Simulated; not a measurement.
Reaction (redistribution): `Cl[BH][ZnH]` + `C#C[SiH2]C#N` → `C#C[BH][ZnH]` + `N#C[SiH2]Cl`

Gas-phase electronic energies from the program, PBE0-D4/def2-TZVP geometries. CCSD(T)/CBS adds triple-zeta CCSD(T) − MP2 to the extrapolated MP2 energy (def2 sets, frozen cores). Scalar relativity is left out up to krypton.

```json
{"species": "`Cl[BH][ZnH]`", "CCSD(T)/CBS(def2) energy (Eh)": "-2264.14522"}
{"species": "`C#C[SiH2]C#N`", "CCSD(T)/CBS(def2) energy (Eh)": "-459.67292"}
{"species": "`C#C[BH][ZnH]`", "CCSD(T)/CBS(def2) energy (Eh)": "-1880.97729"}
{"species": "`N#C[SiH2]Cl`", "CCSD(T)/CBS(def2) energy (Eh)": "-842.84721"}
```

(1) Work out ΔE.

Largest T1 diagnostic among the species: 0.016.

## Answers

(1) ΔE = (-1880.97729) + (-842.84721) − (-2264.14522) − (-459.67292) = -0.00636 Eh = -16.7 kJ/mol.

In def2-TZVPP, CCSD(T) changes the Hartree–Fock value by +7.7 kJ/mol (the triples alone add +0.6 kJ/mol) and MP2 changes it by +7.2 kJ/mol. Leaving LDA and LC-ωPBE aside and taking each functional with its dispersion term where it has one, the values, not all of them listed here, spread over 11.9 kJ/mol, from B97M-V to ωB97X-V. At CCSD(T), def2-SVP lies +9.5 kJ/mol from the extrapolated value and def2-TZVPP +1.6 kJ/mol.

Wall times of runs on species here (5 to 8 atoms): CCSD(T)/def2-SVP single point (2 runs), 1.5 to 3.6 s each; PBE0-D4/def2-TZVP vibrational analysis (4 runs), 52 s to 2.3 min each. They ran on 2 threads of Arm Neoverse V1 or Arm Neoverse V2 (where recorded). Some hosts were shared with other jobs. The program was a development build.
